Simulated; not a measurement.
Results of a calculation; reference values are marked as such.
Species: Mt LV. Configuration: [Kr] 4d10 4f9 (not the ground configuration). Code: a radial shooting solver on a logarithmic mesh with Libxc functionals. Model: scalar-relativistic Kohn-Sham, PBE, spin-polarised, spherical densities, point nucleus; open shells are filled with parallel spins first (spin-orbit coupling, left out, can overturn this in heavy ions).

Radial electron density D(r) = 4 pi r^2 rho(r):

r (bohr),D(r) (e/bohr),spin D(r)
0.0008699,52.05,-0.000559
0.001115,66.40,-0.000700
0.00144,83.97,-0.000863
0.001845,103.2,-0.00103
0.002384,124.3,-0.00119
0.003055,143.9,-0.00133
0.003946,160.2,-0.00143
0.005056,168.9,-0.00152
0.006531,167.9,-0.00175
0.00837,158.2,-0.00236
0.01081,145.6,-0.00381
0.01385,142.7,-0.00635
0.0179,160.0,-0.00971
0.02293,193.8,-0.0112
0.02963,222.6,-0.00328
0.03796,218.1,0.0368
0.04904,187.4,0.201
0.06284,178.9,0.766
0.08118,208.3,2.55
0.104,211.4,6.69
0.1344,156.9,14.1
0.1722,127.4,21.7
0.2224,142.3,23.6
0.285,113.6,16.7
0.3682,45.30,6.75
0.4718,8.380,1.42
0.6095,0.5506,0.117
0.781,0.01218,0.00332

D(r) has 4 maxima, at r = 0.00561, 0.0326, 0.0938, 0.228 bohr, and minima at 0.0129, 0.0585, 0.169 bohr, inside which lie 1.79, 10.64, 30.30 electrons.

Cost: the calculation behind this took 0.28 s of wall time on one thread (processor not recorded).
